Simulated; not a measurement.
Q: Ionisation of the berkelium ion Bk2+, [Rn] 5f9, to [Rn] 5f8 as the strength of local exchange is varied. All-electron calculation, scalar-relativistic Kohn-Sham, Slater X-alpha exchange (alpha = 2/3 is LDA exchange), no correlation, spin-polarised, spherical densities, point nucleus; open shells are filled with parallel spins first (spin-orbit coupling, left out, can overturn this in heavy ions). Program: a radial shooting solver on a logarithmic mesh with Libxc functionals.

| alpha | E(Bk2+) (hartree) | exchange (hartree) | IE (eV) | -e of the level emptied (eV) | <r> of it (bohr) |
|---|---|---|---|---|---|
| 0.581 | -31986.8826 | -429.7275 | 19.631 | 13.164 (5f) | 1.287 |
| 0.598 | -31999.5734 | -442.4873 | 19.941 | 13.435 (5f) | 1.281 |
| 0.667 | -32051.1380 | -494.3846 | 21.238 | 14.578 (5f) | 1.259 |
| 0.924 | -32243.9689 | -689.1946 | 26.537 | 19.380 (5f) | 1.187 |
| 1.004 | -32304.2414 | -750.3204 | 28.328 | 21.035 (5f) | 1.168 |
| 1.034 | -32326.8739 | -773.3017 | 29.017 | 21.674 (5f) | 1.162 |
| 1.035 | -32327.6286 | -774.0683 | 29.040 | 21.696 (5f) | 1.161 |
| x | -32273.3371 | -718.9647 | 27.402 | 20.178 (5f) | 1.178 |

Which alpha was used in the last row?

A: alpha = 0.963. NIST Atomic Spectra Database: 21.6 +/- 0.4 eV (semi-empirical). The Delta-SCF value meets it near alpha = 0.68. Open shells are spherical and high-spin; term and fine-structure splittings are not resolved. Spin-orbit splitting is averaged out at the scalar-relativistic level.

Time and hardware: 16 timed runs behind this took 0.36 to 0.42 s of wall time each (median 0.39 s), on one thread (processor not recorded).
